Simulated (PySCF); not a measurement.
Level of theory: PBE-D3(BJ)/def2-TZVP // PBE-D3(BJ)/def2-SVP in PySCF. All species are isolated molecules in the gas phase. One relaxed conformer stands for a flexible species; it need not be the lowest. 

Reference species: [Hf(NH2)4] (neutral, multiplicity 1).

```json
{
 "charge on the central atom (Mulliken)": "1.21 e",
 "HOMO": "-5.27 eV",
 "LUMO": "-0.57 eV"
}
```

Changed species: [Hf(NH2)2(N(CH3)2)2] (2 of 4 NH2 replaced by N(CH3)2; the reference has 0 of 4 NH2 replaced by N(CH3)2).

**Question.** Give the shifts of the charge on the central atom (Mulliken), HOMO and LUMO.

**Answer.** the charge on the central atom (Mulliken) falls by 0.20 e, to 1.01 e; the HOMO rises by 0.60 eV, to -4.67 eV; the LUMO goes up by 0.06 eV, to -0.51 eV.
